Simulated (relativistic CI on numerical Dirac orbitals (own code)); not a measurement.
**Inner-shell lines of Co18+**

These numbers are calculated, not measured: Dirac-Coulomb-Breit CI, orbitals from a KLI potential per configuration, a model potential for QED, unscaled Slater integrals (own radial code, finite nucleus).

Configurations in the expansion: 1s2.2s2.2p5, 1s.2s2.2p6, 1s.2s2.2p5.3p, 1s2.2s.2p6, 1s.2s.2p6.3p. Levels of other configurations are missing.

The table holds the strongest lines. The upper levels have an inner-shell vacancy. Auger decay, open to those above the ionisation limit, is not computed, and radiative decays to configurations outside the model are missing too. Absolute energies can be off by a few tenths of a per cent, so close lines can change order. LS names give the leading component, which can be well under half, for lower levels too. Brackets number the levels in order of energy.

```tsv
λ (Å)	Upper	Lower	A (s⁻¹)	gA (s⁻¹)
1.78401	1s.2s2.2p6 2S_1/2 [4]	1s2.2s2.2p5 2P°_1/2 [2]	2.57e+14	5.15e+14
1.78014	1s.2s2.2p6 2S_1/2 [4]	1s2.2s2.2p5 2P°_3/2 [1]	5.04e+14	1.01e+15
1.57661	1s.2s.2p6.3p 2P°_3/2 [26]	1s2.2s.2p6 2S_1/2 [3]	6.11e+13	2.45e+14
1.57641	1s.2s.2p6.3p 2P°_1/2 [27]	1s2.2s.2p6 2S_1/2 [3]	6.65e+13	1.33e+14
1.57461	1s.2s2.2p5.3p 4D_5/2 [6]	1s2.2s2.2p5 2P°_3/2 [1]	1.54e+13	9.22e+13
1.57379	1s.2s2.2p5.3p 4D_3/2 [8]	1s2.2s2.2p5 2P°_3/2 [1]	1.60e+13	6.38e+13
1.57341	1s.2s2.2p5.3p 4P_5/2 [9]	1s2.2s2.2p5 2P°_3/2 [1]	3.35e+13	2.01e+14
1.57323	1s.2s2.2p5.3p 2P_1/2 [16]	1s2.2s2.2p5 2P°_1/2 [2]	2.87e+13	5.75e+13
1.57298	1s.2s2.2p5.3p 2D_3/2 [17]	1s2.2s2.2p5 2P°_1/2 [2]	1.66e+13	6.64e+13
1.57273	1s.2s2.2p5.3p 2P_3/2 [11]	1s2.2s2.2p5 2P°_3/2 [1]	4.41e+13	1.76e+14
1.57259	1s.2s2.2p5.3p 2S_1/2 [12]	1s2.2s2.2p5 2P°_3/2 [1]	8.62e+13	1.72e+14
1.57214	1s.2s2.2p5.3p 2D_5/2 [13]	1s2.2s2.2p5 2P°_3/2 [1]	4.39e+13	2.63e+14
1.5721	1s.2s.2p6.3p 2P°_1/2 [28]	1s2.2s.2p6 2S_1/2 [3]	3.02e+13	6.04e+13
1.57197	1s.2s2.2p5.3p 2D_3/2 [18]	1s2.2s2.2p5 2P°_1/2 [2]	3.47e+13	1.39e+14
1.57197	1s.2s2.2p5.3p 2D_3/2 [14]	1s2.2s2.2p5 2P°_3/2 [1]	2.94e+13	1.18e+14
1.5713	1s.2s.2p6.3p 2P°_3/2 [29]	1s2.2s.2p6 2S_1/2 [3]	3.01e+13	1.20e+14
1.57093	1s.2s2.2p5.3p 2P_1/2 [20]	1s2.2s2.2p5 2P°_1/2 [2]	6.86e+13	1.37e+14
1.57079	1s.2s2.2p5.3p 2P_3/2 [21]	1s2.2s2.2p5 2P°_1/2 [2]	4.04e+13	1.62e+14
1.56828	1s.2s2.2p5.3p 2D_5/2 [19]	1s2.2s2.2p5 2P°_3/2 [1]	9.15e+12	5.49e+13
1.56779	1s.2s2.2p5.3p 2P_3/2 [21]	1s2.2s2.2p5 2P°_3/2 [1]	6.90e+12	2.76e+13
```

The run behind this took 0.15 s (wall time) on one thread (processor not recorded).
